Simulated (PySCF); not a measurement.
A single-point calculation

[Pb(CCH)2]2+ (singlet). PySCF 2.14.0, RKS CAM-B3LYP, Pb def2-SVP with ECP60, C def2-SVP, H def2-SVP; non-relativistic Hamiltonian with scalar-relativistic core potentials where named; density fitting; no spin-orbit coupling. Purpose: singlet excitations, Tamm-Dancoff CAM-B3LYP.

```python
mol = gto.M(atom='''
Pb     0.00000     0.00000     0.00000
C      0.00000    -0.00000     1.99753
C     -0.00000    -0.00000     3.23383
H      0.00000     0.00000     4.33432
C     -0.00000     0.00000    -1.99753
C      0.00000     0.00000    -3.23383
H     -0.00000    -0.00000    -4.33432''',
    basis={'Pb': 'def2-SVP', 'C': 'def2-SVP', 'H': 'def2-SVP'},
    ecp={'Pb': 'def2-SVP'},
    charge=2, spin=0)
mf = dft.RKS(mol, xc='CAMB3LYP')
mf.grids.atom_grid = (50, 194)
mf = mf.density_fit()  # fitting sets: Pb def2-universal-JKFIT, C def2-universal-JKFIT, H def2-universal-JKFIT
mf.conv_tol = 1e-08; mf.max_cycle = 55
mf.kernel(dm0)  # dm0: converged density of the relaxed state
td = mf.TDA(); td.nstates = 8; td.kernel()
```

Run from Python with OMP_NUM_THREADS=2; the lines above give its settings. Where DIIS fails, smearing, a level shift and second-order steps follow.
It took 18 s on 2 threads of Arm Neoverse V1, with other jobs on the host, from an already converged density.

Problem. Where do the frontier levels lie, over both spins?

Solution. HOMO -20.29 eV, LUMO -13.01 eV. 

Problem. What does the SCF print?

Solution. 
```
init E= -345.243298001948
cycle= 1 E= -345.249392802295  delta_E= -0.00609  |g|= 0.0422  |ddm|=  0.4
cycle= 2 E= -345.24960562579  delta_E= -0.000213  |g|= 0.0348  |ddm|= 0.103
cycle= 3 E= -345.249963246564  delta_E= -0.000358  |g|= 0.00518  |ddm|= 0.0555
cycle= 4 E= -345.249969190692  delta_E= -5.94e-06  |g|= 0.00329  |ddm|= 0.00954
cycle= 5 E= -345.249972203996  delta_E= -3.01e-06  |g|= 0.000393  |ddm|= 0.00292
cycle= 6 E= -345.249972258474  delta_E= -5.45e-08  |g|= 8.98e-05  |ddm|= 0.000951
cycle= 7 E= -345.249972261983  delta_E= -3.51e-09  |g|= 1.45e-05  |ddm|= 0.000192
Extra cycle  E= -345.249972262114  delta_E= -1.31e-10  |g|= 5.22e-06  |ddm|= 6.52e-05
converged SCF energy = -345.249972262114
```

Problem. What are the Mulliken charges and spins?

Solution. 
```
atom  charge (e)  spin (e)
 Pb1       1.167     0.000
  C2       0.098     0.000
  C3       0.121     0.000
  H4       0.198     0.000
  C5       0.098     0.000
  C6       0.121     0.000
  H7       0.198     0.000
```

Problem. Which singlet excitations follow (Tamm-Dancoff, 8 states)?

Solution. 
```csv
state,eV,oscillator strength
1,3.76,0.0000
2,3.84,0.0000
3,3.84,0.0000
4,4.26,0.0000
5,4.34,0.0000
6,4.34,0.0000
7,4.44,0.0000
8,4.44,0.0000
```

The geometry was relaxed with BP86 (Pb def2-SVP with ECP60, C def2-SVP, H def2-SVP).
